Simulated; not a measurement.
The same molecule with X = O, S, Se. PBE0-D4/def2-TZVP geometries, multiplicity 1. Each molecule was computed in one conformer, which needn't be the lowest.

Scalar relativity is left out up to krypton.

```json
{"X": "O", "molecule": "`COB(F)F`", "mean X–B bond length / Å": "1.338", "mean X–C bond length / Å": "1.417", "HOMO–LUMO gap (ωB97M-V/def2-TZVPP) / eV": "13.84", "size of the dipole moment (B3LYP/def2-TZVPP) / D": "2.37", "zero-point energy (PBE0-D4/def2-TZVP) / kJ/mol": "138.9"}
{"X": "S", "molecule": "`CSB(F)F`", "mean X–B bond length / Å": "1.791", "mean X–C bond length / Å": "1.812", "HOMO–LUMO gap (ωB97M-V/def2-TZVPP) / eV": "11.87", "size of the dipole moment (B3LYP/def2-TZVPP) / D": "2.18", "zero-point energy (PBE0-D4/def2-TZVP) / kJ/mol": "128.7"}
```

Give the row for X = Se, `C[Se]B(F)F`. (Estimate.)

The program gave:
| X | molecule | mean X–B bond length / Å | mean X–C bond length / Å | HOMO–LUMO gap (ωB97M-V/def2-TZVPP) / eV | size of the dipole moment (B3LYP/def2-TZVPP) / D | zero-point energy (PBE0-D4/def2-TZVP) / kJ/mol |
| --- | --- | --- | --- | --- | --- | --- |
| Se | `C[Se]B(F)F` | 1.932 | 1.952 | 11.16 | 2.03 | 125.5 |

From O to Se the mean X–B bond length rises at each step, by 0.594 Å in all; the mean X–C bond length rises at each step, by 0.535 Å in all; the HOMO–LUMO gap (ωB97M-V/def2-TZVPP) falls at each step, by 2.68 eV in all; the zero-point energy (PBE0-D4/def2-TZVP) falls at each step, by 13.4 kJ/mol in all. Bonds lengthen as the atom grows down the group. Dipoles are sizes alone, and their direction can turn along the series.

B3LYP here is the variant with VWN-RPA as its local correlation; programs differ in this.

Spin–orbit coupling is left out; it splits and shifts lone-pair levels of the heavy atoms by tenths of an eV.

Positive LUMOs are unbound, so they and the gaps depend on the basis.

Wall times of runs on species here (8 atoms): PBE0-D4/def2-TZVPP single point (3 runs), 2.3 to 3.3 s each on 2 to 4 threads; B97M-V/def2-TZVPP single point (3 runs), 7.5 to 10 s each on 2 to 4 threads; PBE0-D4/def2-TZVP relaxation (3 runs), 8 to 45 s each on 2 to 4 threads, plus one NVIDIA H100 GPU for one of the runs; PBE0-D4/def2-TZVP vibrational analysis (3 runs), 29 s to 1.9 min each on 2 to 4 threads, plus one NVIDIA H100 GPU for one of the runs. They ran on AMD EPYC 7R13 or Arm Neoverse V1 (where recorded). Some hosts and some GPUs were shared with other jobs. The program was a development build.
